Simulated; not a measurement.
Results of a calculation; reference values are marked as such.
Species: Fm II. Configuration: [Rn] 5f(up 7, down 5) 7s(up 0.5, down 0.5) (fractional occupations, a model configuration). Level of theory: scalar-relativistic Kohn-Sham, PBEsol, spin-polarised, spherical densities, finite nucleus; Fermi nuclear charge, rms radius 5.89 fm (estimated from 0.836 A^(1/3) + 0.57 fm) (a radial shooting solver on a logarithmic mesh with Libxc functionals).

Unscreened Slater integrals over Kohn-Sham orbitals (eV). They are taken over the spin-up orbitals.

integral     value
F0(7s,7s)   7.0747
F0(7s,5f)   8.9800
G3(7s,5f)  0.48661
F0(7s,6p)   8.6875
G1(7s,6p)  0.92426
F0(5f,5f)   22.498
F2(5f,5f)   11.001
F4(5f,5f)   7.1417
F6(5f,5f)   5.2312
F0(5f,6p)   17.445
F2(5f,6p)   7.4923
G2(5f,6p)   4.8537
G4(5f,6p)   3.5608
F0(6p,6p)   15.327
F2(6p,6p)   8.3354

Derived for the open shells (J is the average intra-shell exchange parameter used in DFT+U). 5f: F4/F2 = 0.649, F6/F2 = 0.476, J = (286 F2 + 195 F4 + 250 F6)/6435 = 0.9086 eV.

The run behind this took 0.42 s of wall time on one thread (processor not recorded).
